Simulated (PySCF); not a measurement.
Highest harmonic wavenumber (cm⁻¹) of eight compounds of closed-shell metals: PBE-D3(BJ) beside B3LYP-D3(BJ), computed with PySCF for isolated molecules in the bases named; differences from unrounded values. The eight are the first of their class met in an unordered collection, after screening for sound electronic states; none was chosen by its value. Each level has its own optimised geometry.

```
molecule                                                                                                                                         basis  B3LYP-D3(BJ)  PBE-D3(BJ)  difference
--------------------------------------------------------------------------------------------------------------------------------------------  --------  ------------  ----------  ----------
Al(Cl)(OH)2(OH2) (AlClH4O3), SMILES O.[OH][Al]([Cl])[OH] (of its parts, which are bonded in the computed structure), neutral, multiplicity 1  def2-SVP          3942        3839        -103
Al(H)2(Cl)(MeCN) (C2H5AlClN), SMILES CC#N.[AlH2][Cl] (of its parts, which are bonded in the computed structure), neutral, multiplicity 1      def2-SVP          3147        3088         -59
Al(F)(H)(iPr) (C₃H₈AlF), SMILES C[CH](C)[AlH][F]                                                                                              def2-SVP          3103        3052         -51
BrGaH3NO, SMILES [NH2][Ga]([OH])[Br]                                                                                                          def2-SVP          3853        3739        -115
Al(H)(Cl)2(MeCN) (C₂H₄AlCl₂N), SMILES CC#N.[Cl][AlH][Cl] (of its parts, which are bonded in the computed structure), neutral, multiplicity 1  def2-SVP          3148        3089         -59
C₃H₇Al, SMILES [AlH2][CH2]C=C                                                                                                                 def2-SVP          3241        3181         -61
Al(OH)3(NH3) (AlH₆NO₃), SMILES N.[OH][Al]([OH])[OH] (of its parts, which are bonded in the computed structure), neutral, multiplicity 1       def2-SVP          3923        3816        -107
Al2H4O4, SMILES [OH][Al]([OH])[Al]([OH])[OH]                                                                                                  def2-SVP          3920        3808        -112
```

PBE-D3(BJ) lies below B3LYP-D3(BJ) in 8 and above it in 0 of the eight; the mean signed difference is -83 and the largest -115 cm⁻¹.
